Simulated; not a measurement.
Values are calculated unless marked as measured or tabulated.
All-electron atom: Lr11+ in [Rn] 5f6.

Code: a radial shooting solver on a logarithmic mesh with Libxc functionals. Model: scalar-relativistic Kohn-Sham, PBE, spin-polarised, spherical densities, finite nucleus; open shells are filled with parallel spins first (spin-orbit coupling, left out, can overturn this in heavy ions); Fermi nuclear charge, rms radius 5.95 fm (estimated from 0.836 A^(1/3) + 0.57 fm).

Energy parts (eV):
part                       energy
total                 -1019235.40
kinetic                1267310.63
electron-nucleus      -2623854.03
Hartree                 352901.28
exchange-correlation    -15593.29

Orbitals (lengths in bohr, moments of r in powers of bohr; r(90%) holds 90 % of the orbital's charge):
orbital  occ.  eigenvalue (eV)  r(90%)
1s up       1        -153962.2  0.0215
1s down     1        -153962.2  0.0215
2s up       1        -30301.39  0.0753
2s down     1        -30301.34  0.0753
2p up       3        -24047.55  0.0761
2p down     3        -24047.50  0.0761
3s up       1        -8080.854   0.183
3s down     1        -8079.477   0.183
3p up       3        -6387.552   0.196
3p down     3        -6386.062   0.196
3d up       5        -5169.086   0.186
3d down     5        -5167.897   0.186
4s up       1        -2347.100   0.380
4s down     1        -2346.250   0.380
4p up       3        -1796.193   0.420
4p down     3        -1795.494   0.420
4d up       5        -1331.699   0.443
4d down     5        -1330.896   0.443
4f up       7        -872.1010   0.442
4f down     7        -870.7973   0.442
5s up       1        -712.8756   0.748
5s down     1        -708.8619   0.747
5p up       3        -532.4373   0.852
5p down     3        -527.4815   0.851
5d up       5        -367.2104   0.976
5d down     5        -361.7980   0.977
5f up       6        -210.1086    1.21
5f down     0        -204.8564    1.22
6s up       1        -254.0335    1.46
6s down     1        -250.2246    1.48
6p up       3        -198.5387    1.71
6p down     3        -195.9012    1.72
6d up       0        -145.7196    2.06
6d down     0        -144.1057    2.07
7s up       0        -125.3259    2.63
7s down     0        -124.3277    2.64

The highest occupied level is 6p down at -195.90 eV. The configuration is held as typed, so some empty levels lie below it. Spin moment in Bohr magnetons: 6. The spin density at the nucleus is -33.7 e/bohr^3 (1s 0.1, 2s -9.0, 3s -61.8, 4s 56.3, 5s -175.4, 6s 156.0). The electron density at the nucleus is 1.782e+07 e/bohr^3 (large components only). For comparison, the ionisation energy in NIST's Atomic Spectra Database is 216 eV (theoretical). In exact Kohn-Sham theory the highest level is minus the ionisation energy, but local and semilocal functionals leave it too shallow, through self-interaction and a potential that decays too fast; potentials with the right tail come closer. The density falls to 0.001 e/bohr^3 at r = 2.51 bohr. Summed over all electrons, <r^2> = 28.84 bohr^2, which gives a Langevin (diamagnetic) susceptibility term of -22.8 x 10^-6 cm^3/mol.

Run time: the calculation behind this took 0.35 s on one thread (processor not recorded).
